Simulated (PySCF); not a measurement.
Match the calculated data to a structure.

All candidates are C5H13N2PSi.

* Rotational structure: rotational constants A, B, C: 1.509, 0.972, 0.740 GHz [GFN2-xTB]
* 13C NMR: chemical shifts (computed TMS as zero) by class: 130.3 (2 C), 42.0 (2 C), -8.9 (1 C) ppm [GIAO PBE0/pcSseg-1]
* 1H NMR: chemical shifts (computed TMS as zero) by class: 5.61 (2 H), 4.27 (2 H), 2.67 (6 H), 0.10 (3 H) ppm [GIAO PBE0/pcSseg-1]
* Dipole: 1.33 D [PBE0/pcSseg-1]
* NMR, other nuclei: isotropic shieldings of nuclei other than C and H, by class: 214 (2 N), 395 (1 Si), 214 (1 P) ppm [GIAO PBE0/pcSseg-1]

The electronic properties come from PySCF, for the isolated species, density fitting. Levels stand in brackets. One conformer (not necessarily the lowest) at the GFN2-xTB geometry, without solvent, vibrations or thermal averaging. NMR values are class means; diastereotopic atoms form classes of their own.

Question: Which candidate is it?
A. `CC[C@H](C#N)CN[SiH2]P`
B. `C[SiH2]P1N(C)C=CN1C`
C. `C=N[Si@](N)(P)C1CCC1`

Answer: B. It is `C[SiH2]P1N(C)C=CN1C`. Numbering: `[CH3:1][SiH2:2][P:3]1[N:4]([CH3:5])[CH:6]=[CH:7][N:8]1[CH3:9]`. 5 carbons fall into 3 classes; from least to most shielded: vinylic carbon bearing nitrogen [C6/C7] (130.3 ppm, 2 C, up to 2.1 ppm apart in this geometry), N-methyl carbon [C5/C9] (42.0 ppm, 2 C), Si-methyl carbon [C1] (-8.9 ppm). Hydrogen classes from least to most shielded: 2 H on 2 like atoms (vinylic carbon bearing nitrogen), C6/C7 (5.61 ppm), 2 H on an SiH2 silicon, Si2 (4.27 ppm, a mean of values up to 0.6 ppm apart in this geometry), 6 H on 2 N-methyl carbons, C5/C9 (2.67 ppm), 3 H on an Si-methyl carbon, C1 (0.10 ppm). The other shieldings belong to: 214 ppm, nitrogen bonded to 2 C and P [N4/N8]; 395 ppm, SiH2 silicon [Si2]; 214 ppm, three-coordinate phosphorus [P3]. The optimised geometry has point group C1 and is an asymmetric top.

The others, at the same levels:
- `CC[C@H](C#N)CN[SiH2]P` fails: it has 5 carbon classes against 3; its computed 13C shifts are 125.6 (1 C), 50.5 (1 C), 35.9 (1 C), 26.4 (1 C), 14.7 (1 C) ppm, 1H shifts are 5.32 (1 H), 5.20 (1 H), 3.46 (1 H), 2.91 (1 H), 2.30 (1 H), 1.79 (1 H), 1.29 (3 H), 1.13 (1 H), 1.08 (2 H), 0.39 (1 H) ppm and rotational constant A is 1.626 GHz (against 1.509 GHz).
- `C=N[Si@](N)(P)C1CCC1` fails: it has 5 carbon classes against 3; its computed 13C shifts are 168.1 (1 C), 24.8 (1 C), 24.7 (1 C), 23.4 (1 C), 21.7 (1 C) ppm, 1H shifts are 8.61 (1 H), 8.41 (1 H), 2.48 (1 H), 2.33 (1 H), 2.18 (1 H), 2.00 (1 H), 1.98 (1 H), 1.79 (1 H), 1.46 (1 H), 0.83 (2 H), 0.77 (2 H) ppm and dipole moment is 0.91 D (against 1.33 D).

Each candidate is one conformer, not necessarily the lowest. Dipoles, sizes and rotational constants follow the conformer. The torsions of the flexible species, by atom-mapped SMILES:
- `[CH2:1]=[N:2][Si@:3]([NH2:4])([PH2:5])[CH:6]1[CH2:7][CH2:8][CH2:9]1`: C1–N2–Si3–N4 122°, N2–Si3–C6–C7 -105°, H–N4–Si3–N2 -178°, H–N4–Si3–N2 45°, H–P5–Si3–N2 33°, H–P5–Si3–N2 -60°

The conformers of `C[SiH2]P1N(C)C=CN1C` and `CC[C@H](C#N)CN[SiH2]P` aren't listed.

Timing: 3 timed runs behind this (PBE0/pcSseg-1 NMR shielding; inputs of 22 atoms) took 58 s to 1.7 min of wall time each, on one thread of Arm Neoverse N1 or Arm Neoverse V1. The hosts were shared with other jobs, which can slow a run.
